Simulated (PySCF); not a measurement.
Related species of one series. Level of theory: core-valence-separated Tamm–Dancoff BHandHLYP/aug-pcX-1 (pcseg-1 on H, def2-SVPD on Si) in PySCF, non-relativistic, gas phase, PBE0-D3(BJ)/def2-SVP geometry. The energies are unshifted. One conformer each. Roots within 0.03 eV on the same or equivalent atoms are summed; «strongest» means within the roots computed.

Problem. Order them by the first intense line (a tenth or more of the edge's strongest) of the carbon K edge, lowest first.
A. `[F:1][Si@H:2]1[CH2:3][CH2:4][SiH2:5][O:6]1`
B. `[NH2:1][CH2:2][Si@H:3]1[CH2:4][CH2:5][SiH2:6][O:7]1`
C. `[CH2:1]=[N:2][Si@H:3]1[CH2:4][CH2:5][SiH2:6][O:7]1`

Solution. C (282.58 eV), B (285.31 eV), A (285.47 eV).

```tsv
SMILES	E (eV)	f	core hole on	site	polarised	strongest line (eV)	its f
C=N[Si@H]1CC[SiH2]O1	282.58	0.071	C1	C=N carbon	normal to the local trigonal plane (1s→π*)	282.58	0.071
NC[Si@H]1CC[SiH2]O1	285.31	0.011	C4	sp3 carbon bound to silicon	–	286.35	0.027
F[Si@H]1CC[SiH2]O1	285.47	0.010	C4	sp3 carbon bound to silicon	–	286.01	0.026
```

The range is 2.89 eV. The lines marked π* (up to 282.58 eV) lie below the first intense lines of the neutral species whose SMILES has no multiple bond at carbon (from 285.31 eV).

Timing: 3 timed runs behind this (inputs of 13 to 18 atoms) needed 13 to 62 s of wall time each, on one thread of Arm Neoverse N1 or Arm Neoverse V2. The hosts were shared with other jobs, which can slow a run.
